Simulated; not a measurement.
Consider the germylene formation by 1,1-elimination: `F[SiH2][CH2][GeH3]` → `C[SiH2]F` + `[GeH2]`.

Gas-phase electronic energies from the program, PBE0-D4/def2-TZVP geometries. CBS: MP2 limit from def2 TZ/QZ plus the TZ coupled-cluster correction, frozen cores. Functionals use def2-TZVPP. For Ge outer-core shells are correlated without core-valence functions, which leaves a few kJ/mol of doubt a bond. Scalar relativity is left out up to krypton. Each species was taken in one conformer, which may not be the lowest.

CCSD(T)/CBS gives +162.9 kJ/mol.

Q: Another level gave +151.5 kJ/mol. Which?
A. revPBE-D4/def2-TZVPP
B. r2SCAN0/def2-TZVPP
C. CAM-B3LYP-D4/def2-TZVPP
D. B97M-V/def2-TZVPP

A: C. CAM-B3LYP-D4 151.5, revPBE-D4 146.9, r2SCAN0 170.1, B97M-V 160.2 kJ/mol.

Largest T1 diagnostic among the species: 0.012.

At CCSD(T), def2-SVP lies −10.9 kJ/mol from the extrapolated value and def2-TZVPP +3.6 kJ/mol. From PBE to PBE0 (25 % exact exchange), in def2-TZVPP and without D4, ΔE moves by +10.9 kJ/mol.

CCSD(T)/CBS has its own doubt, a few kJ/mol and more with outer-core shells, so smaller differences from it don't rank the levels.

Wall-clock times of runs on species here (3 to 11 atoms): revPBE-D4/def2-TZVPP single point (3 runs), 0.45 to 1.9 s each; PBE0-D4/def2-TZVP vibrational analysis (3 runs), 3 s to 2.2 min each. They ran on 2 to 4 threads of AMD EPYC 7R13 (where recorded). Some hosts were shared with other jobs. The program was a development build.
